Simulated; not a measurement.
Harmonic frequencies (cm⁻¹) at PBE0-D4/def2-TZVP from the program: 105, 192, 322, 485, 597, 608, 784, 881, 991, 1186, 1330, 1888, 1890, 2483, 3833.

Each molecule was computed in one conformer, which needn't be the lowest.

Question: Which molecule is it?
A. `O[BH][AlH2]`
B. `[BH2][AlH][OH]`
C. `B[Se]C=O`
D. `F[SiH2][GaH2]`

Answer: A.

Wall-clock times of runs on species here: PBE0-D4/def2-TZVP vibrational analysis (4 runs), 17 s to 2.1 min each. They ran on 2 threads of various AMD EPYC, Arm Neoverse and Intel Xeon processors. Shared hosts; development build.
